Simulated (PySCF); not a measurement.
Dipole moment and polarisability of `C[C@@H]([GeH3])[GeH2][O][SiH3]`

Species: C2H12Ge2OSi.
Structure used (PBE0-D3(BJ)/def2-SVP), in Å, numbered top down from 1:
```
atom  x, y, z in Å
C1    -1.719   -1.801    1.039
C2    -0.894   -0.811    0.213
Ge3   -1.854    0.878   -0.118
Ge4    0.828   -0.444    1.061
O5     1.506    1.027    0.307
Si6    2.118    1.406   -1.183
H7    -2.681   -2.033    0.554
H8    -1.951   -1.403    2.041
H9    -1.193   -2.759    1.184
H10   -0.673   -1.236   -0.781
H11   -3.311    0.541   -0.499
H12   -1.862    1.741    1.159
H13   -1.202    1.666   -1.267
H14    0.654   -0.099    2.550
H15    1.835   -1.600    0.869
H16    1.489    0.563   -2.252
H17    1.839    2.842   -1.472
H18    3.596    1.178   -1.227
```

Level: wB97X-D/def2-SVPD (PySCF), static field, nuclei fixed, core orbitals frozen in the response. The polarisability tensor in these axes (au):

```
x   125.02   1.83  -1.52
y     1.83 112.98  -9.77
z    -1.52  -9.77 106.10
```

**Question.** Give the principal values, the mean and the anisotropy Δα = √{½[(α1 − α2)² + (α2 − α3)² + (α1 − α3)²]}.

**Answer.** Principal values 99.17, 118.97 and 125.95 au; mean 114.70 au = 17.00 Å³ = 18.91 × 10⁻⁴⁰ C²·m²/J; Δα = 24.06 au (21 % of the mean).

**Question.** What is the dipole moment, and where does it point?

**Answer.** (-0.76, -1.72, 0.09) D, 1.89 D in size, pointing from the negative to the positive side. Measured along this direction, the outermost atoms are H17 at the negative end and H9 and H7 at the positive end.

**Question.** Find the Langevin capture rate constant for H3+ (3.023 u) meeting this molecule (227.908 u), k = 2.342 × 10⁻⁹ cm³/s × √(α in Å³ / reduced mass in u).

**Answer.** The reduced mass is 2.98 u, so k = 5.59 × 10⁻⁹ cm³/s. The formula leaves out the permanent dipole, which adds to the capture rate.

**Question.** Estimate the molar refractivity from the static electronic polarisability.

**Answer.** Lorentz–Lorenz: R = (4π/3)N_A α = 2.5225 cm³/(mol·Å³) × 17.00 Å³ = 42.9 cm³/mol, in the limit of long wavelengths.

**Question.** What would n − 1 = 2πNα be for an ideal gas of these molecules at 298.15 K and 1 atm, electronic part alone?

**Answer.** N = p/kT = 2.4615 × 10¹⁹ cm⁻³, so n − 1 = 2π × N × 17.00 × 10⁻²⁴ cm³ = 2629 × 10⁻⁶ at long wavelengths.

**Question.** Sum over states: ᾱ = Σ f/ω², ω in Eh. What share falls to these 10 lowest TDDFT singlets (eV, f)? 6.87, 0.0014; 7.33, 0.0006; 7.44, 0.0117; 7.64, 0.0226; 8.01, 0.3104; 8.07, 0.0123; 8.14, 0.0866; 8.25, 0.0361; 8.40, 0.0604; 8.41, 0.0114.

**Answer.** They add up to 6.30 au, 5.5 % of the 114.70 au; the largest single term is 3.58 au, from the state at 8.01 eV. Terms in order: 0.02, 0.01, 0.16, 0.29, 3.58, 0.14, 0.97, 0.39, 0.63, 0.12 au. Higher excitations give the rest. The strengths listed sum to 0.553.

The structure is a single PBE0-D3(BJ)/def2-SVP conformer in the gas phase; no vibrational or solvent corrections. The calculation is non-relativistic, for germanium too.

These values come from a run that also computed excited states and ΔSCF ions. Time: 6.8 min (grids of density and orbitals included); peak memory 1.4 GiB. Hardware: one thread, Arm Neoverse V2 (aarch64), no GPU, on a shared host.

Note: wB97X-D ran without an empirical dispersion term, which enters the total energy and its gradient alone.
